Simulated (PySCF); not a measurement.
**29Si chemical shifts**

Computed data (PySCF): shielding tensors at PBE0/pcSseg-1 (GIAO), structure optimised with GFN2-xTB. Single conformer, rapidly exchanging positions averaged, no solvent model, non-relativistic.

Shieldings were converted by a linear fit to measured shifts: 29Si: δ = 279.94 − 0.822σ (rms 8.9 ppm, 72 shifts, 25.8 ppm with the 6 outliers that the fit left out vs TMS, solution or neat liquid). A few per cent of atoms miss by over 2 rms, more outside the fitted compound classes.

**Question.** Give the 29Si shifts of `C[Si](Cl)(Cl)[Si](C)(Cl)Cl`, `CS[SiH2]N[SiH2]N(C)C`, `CC[SiH2][SiH2]CCl`, `[SiH3]C[Si@@H]1CCN1`.

**Answer.** 
| compound | environment | δ (ppm) |
| --- | --- | --- |
| C[Si](Cl)(Cl)[Si](C)(Cl)Cl | silicon bonded to C, 2 Cl, Si (×2) | 15.3 |
| [CH3:1][S:2][SiH2:3][NH:4][SiH2:5][N:6]([CH3:7])[CH3:8] | Si3: silicon bonded to N, S, 2 H | -23.9 |
| [CH3:1][S:2][SiH2:3][NH:4][SiH2:5][N:6]([CH3:7])[CH3:8] | Si5: silicon bonded to 2 N, 2 H | -35.8 |
| [CH3:1][CH2:2][SiH2:3][SiH2:4][CH2:5][Cl:6] | Si4: silicon bonded to C, Si, 2 H | -63.0 |
| [CH3:1][CH2:2][SiH2:3][SiH2:4][CH2:5][Cl:6] | Si3: silicon bonded to C, Si, 2 H | -69.0 |
| [SiH3:1][CH2:2][Si@@H:3]1[CH2:4][CH2:5][NH:6]1 | Si3: silicon bonded to 2 C, N, H, in a 4-membered ring | -1.6 |
| [SiH3:1][CH2:2][Si@@H:3]1[CH2:4][CH2:5][NH:6]1 | Si1: silicon bonded to C, 3 H | -71.5 |

Time and hardware: 4 timed runs behind this (PBE0/pcSseg-1 NMR shielding; inputs of 14 to 22 atoms) took 24 s to 2.6 min of wall time each, on one thread of various Arm Neoverse and Intel Xeon processors (where recorded). Some hosts were shared with other jobs.
